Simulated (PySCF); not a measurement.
Run record: geometry optimisation, Pt(CS)3(CO), `[O+]#[C-]->[Pt](<-[C-]#[S+])(<-[C-]#[S+])<-[C-]#[S+]`.

Computed with PBE0-D3(BJ)/def2-SVP geometry optimisation, gas phase, def2 core potentials past Kr (PySCF 2.14.0). Start geometry: GFN2-xTB. The input is one job of a driver script: a line of settings, then coordinates in Å.

Input:
```
{"job": {"xc": "PBE0", "basis": "def2-SVP", "d3": "d3bj", "grid": 1, "maxiter": 30, "shake": 0.03, "kind": "geom"}, "charge": 0, "multiplicity": 1}
Pt     0.015170    -0.152240    -0.018770
C     -0.041510    -0.057520     1.955410
S     -0.028140     0.018560     3.473460
C      1.943540    -0.063720    -0.675300
S      3.304450    -0.044370    -1.156650
C     -0.964620     1.587220    -0.697090
S     -1.595180     2.864560    -1.175930
C     -0.947730    -1.651260    -0.708380
O     -1.553250    -2.570670    -1.022410
```

Output:
```
step   0  E = -1540.24133882  max force = 0.156231
step   1  E = -1540.26416325  max force = 0.028095
step   2  E = -1540.26656309  max force = 0.007839
step   3  E = -1540.26695903  max force = 0.004302
step   4  E = -1540.26702906  max force = 0.003045
step   5  E = -1540.26705433  max force = 0.000639
step   6  E = -1540.26706294  max force = 0.000809
step   7  E = -1540.26707191  max force = 0.001625
step   8  E = -1540.26707466  max force = 0.001449
step   9  E = -1540.26707175  max force = 0.000511
step  10  E = -1540.26707278  max force = 0.000769
step  11  E = -1540.26707541  max force = 0.000676
step  12  E = -1540.26707768  max force = 0.000291
optimisation converged
```

Energies in Eh; «max force» is the largest Cartesian gradient component in Eh/bohr.

Task: Give the first gradient maximum in eV/Å.

Result: With 1 Eh/bohr = 51.422 eV/Å, 8.034 eV/Å.

Task: How much energy does the optimisation release, in kJ/mol?

Result: E(step 0) − E(last step) = 0.025739 Eh, which is 67.6 kJ/mol.

Summary of the converged run: final energy -1540.26708 Eh after 12 steps; dipole 0.70 D.

Task: Where do the atoms end?

Result: 0.078 Å rms from the input after alignment:
```
atom  x, y, z in Å
Pt1   -0.0010   -0.0258    0.0039
C2    -0.0606   -0.0588    1.9376
S3    -0.0634   -0.0208    3.4816
C4     1.8292   -0.0671   -0.6171
S5     3.3019   -0.0270   -1.0810
C6    -0.9072    1.5312   -0.6995
S7    -1.5729    2.8175   -1.2353
C8    -0.9363   -1.6493   -0.6973
O9    -1.4569   -2.5694   -1.1186
```

On Arm Neoverse N1, one thread, shared host with 64 logical CPUs at a one-minute load of 60, this took 6.0 min of wall time and 0.62 GiB of memory at its peak.
Labels such as C1 count atoms from 1, the log's own numbers from 0.
